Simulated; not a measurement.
Dispersion coefficients C6 (hartree bohr^6) between ground-configuration atoms and ions, from the Casimir-Polder integral (3/pi) of alpha_A(iw) alpha_B(iw). Calculated with a radial shooting solver on a logarithmic mesh with Libxc functionals: scalar-relativistic Kohn-Sham, PBE, spin-polarised, spherical densities, finite nucleus; open shells are filled with parallel spins first (spin-orbit coupling, left out, can overturn this in heavy ions); Fermi nuclear charge, rms radius of each element as measured or else 0.836 A^(1/3) + 0.57 fm. Response by self-consistent Sternheimer equations with the Hartree and adiabatic LDA kernel, the relativistic mass of each level held fixed and spin-orbit coupling left out. For heavy and open-shell atoms this level of theory can miss by tens of per cent.

| C6 | Fr | Es+ | Ir | O | Te3+ | Se | Ba |
|---|---|---|---|---|---|---|---|
| Fr | 5434 |  |  |  |  |  |  |
| Es+ | 1348 | 440.2 |  |  |  |  |  |
| Ir | 1379 | 471.7 | 512.0 |  |  |  |  |
| O | 214.3 | 83.79 | 92.60 | 18.36 |  |  |  |
| Te3+ | 366.5 | 144.4 | 159.3 | 31.68 | 54.86 |  |  |
| Se | 876.5 | 313.0 | 343.4 | 63.49 | 109.1 | 232.6 |  |
| Ba | 5045 | 1336 | 1380 | 216.0 | 369.5 | 883.2 | 4815 |

Static polarisabilities (bohr^3): Fr ([Rn] 7s1) 327.1, Es+ ([Rn] 5f11 7s1) 50.12, Ir ([Xe] 4f14 5d7 6s2) 47.12, O ([He] 2s2 2p4) 6.102, Te3+ ([Kr] 4d10 5s2 5p1) 10.34, Se ([Ar] 3d10 4s2 4p4) 27.93, Ba ([Xe] 6s2) 252.7. The combination rule 2 Ca Cb / ((alpha_b/alpha_a) Ca + (alpha_a/alpha_b) Cb) gives 5017 for Fr-Ba, against 5045 from the integral.

Cost: 7 timed runs behind this took 0.25 to 2.2 s of wall time each (median 1.3 s), on one thread (processor not recorded).
